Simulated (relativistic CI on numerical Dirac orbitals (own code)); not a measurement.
## Charge states of astatine

These numbers are calculated, not measured: Dirac-Coulomb-Breit CI, KLI orbitals optimised for each configuration, QED by a radiative potential, valence Slater integrals scaled by 0.9 (own radial code, finite nucleus).

Each species is treated in one configuration, given outside its closed core. Radial values are for the open shell of highest l, unscaled and averaged over j; ζ includes the Breit term. Labels give the leading LS character, summed over repeated terms.

| Ion | Configuration | Its lowest level | LS weight (%) | Next level | E (cm⁻¹) | F² (cm⁻¹) | F⁴ (cm⁻¹) | g_J | g√(J(J+1)) |
| --- | --- | --- | --- | --- | --- | --- | --- | --- | --- |
| At | 4f14 5d10 6s2 6p5 | 2P°_3/2 | 100 | 2P°_1/2 | 24305 |  |  | 1.334 | 2.58 |
| At⁺ | 4f14 5d10 6s2 6p4 | 3P_2 | 79 | 3P_0 | 10232 | 42820 |  | 1.394 | 3.41 |
| At²⁺ | 4f14 5d10 6s2 6p3 | J = 3/2 (mixed) | 49 | 2D°_3/2 | 23632 | 45380 |  | 1.565 | 3.03 |
| At³⁺ | 4f14 5d10 6s2 6p2 | 3P_0 | 80 | 3P_1 | 26220 | 47590 |  |  | 0.00 |
| At⁴⁺ | 4f14 5d10 6s2 6p | 2P°_1/2 | 100 | 2P°_3/2 | 36711 |  |  | 0.666 | 0.58 |
| At⁵⁺ | 4f14 5d10 6s2 | 1S_0 | 100 |  |  |  |  |  | 0.00 |
| At⁶⁺ | 4f14 5d10 6s | 2S_1/2 | 100 |  |  |  |  | 2.002 | 1.73 |
| At⁷⁺ | 4f14 5d10 | 1S_0 | 100 |  |  |  |  |  | 0.00 |
| At⁸⁺ | 4f14 5d9 | 2D_5/2 | 100 | 2D_3/2 | 33019 |  |  | 1.200 | 3.55 |
| At⁹⁺ | 4f14 5d8 | 3F_4 | 92 | J = 2 (mixed) | 11704 | 101100 | 68850 | 1.231 | 5.50 |
| At¹⁰⁺ | 4f14 5d7 | 4F_9/2 | 72 | J = 3/2 (mixed) | 16427 | 103000 | 70270 | 1.264 | 6.29 |
| At¹¹⁺ | 4f14 5d6 | 5D_4 | 54 | J = 2 (mixed) | 9989.7 | 104700 | 71630 | 1.347 | 6.02 |
| At¹²⁺ | 4f14 5d5 | ? | ? | ? | ? | ? | ? | ? | ? |
| At¹³⁺ | 4f14 5d4 | 3P_0 | 53 | 5D_1 | 27870 | 108100 | 74180 |  | 0.00 |
| At¹⁴⁺ | 4f14 5d3 | 4F_3/2 | 60 | 4F_5/2 | 30987 | 109700 | 75380 | 0.622 | 1.21 |
| At¹⁵⁺ | 4f14 5d2 | 3F_2 | 80 | 3P_0 | 28462 | 111200 | 76540 | 0.743 | 1.82 |
| At¹⁶⁺ | 4f14 5d | 2D_3/2 | 100 | 2D_5/2 | 45898 |  |  | 0.798 | 1.55 |
| At¹⁷⁺ | 4f14 | 1S_0 | 100 |  |  |  |  |  | 0.00 |
| At¹⁸⁺ | 4d10 4f14 5s2 5p5 | 2P°_3/2 | 100 | 2P°_1/2 | 294230 |  |  | 1.332 | 2.58 |
| At¹⁹⁺ | 4d10 4f14 5s2 5p4 | 3P_2 | 71 | 1S_0 | 36029 | 131900 |  | 1.352 | 3.31 |
| At²⁰⁺ | 4d10 4f14 5s2 5p3 | J = 3/2 (mixed) | 46 | 4S°_3/2 | 281650 | 133000 |  | 1.380 | 2.67 |
| At²¹⁺ | 4d10 4f14 5s2 5p2 | 3P_0 | 71 | 3P_1 | 292780 | 134100 |  |  | 0.00 |
| At²²⁺ | 4d10 4f14 5s2 5p | 2P°_1/2 | 100 | 2P°_3/2 | 323070 |  |  | 0.663 | 0.57 |
| At²³⁺ | 4d10 4f14 5s2 | 1S_0 | 100 |  |  |  |  |  | 0.00 |

Question: Fill in the row of At¹²⁺.

Answer: Its lowest level J = 5/2 (mixed); LS weight (%) 40; Next level J = 5/2 (mixed); E (cm⁻¹) 26239; F² (cm⁻¹) 106500; F⁴ (cm⁻¹) 72930; g_J 1.616; g√(J(J+1)) 4.78.

With one configuration, terms of near-neutral atoms and ions can be 10 to 25 % off, and close levels can change places.

Time and hardware: 24 timed runs behind this took 0.06 to 0.13 s of wall time each (median 0.09 s), on one thread (processor not recorded).
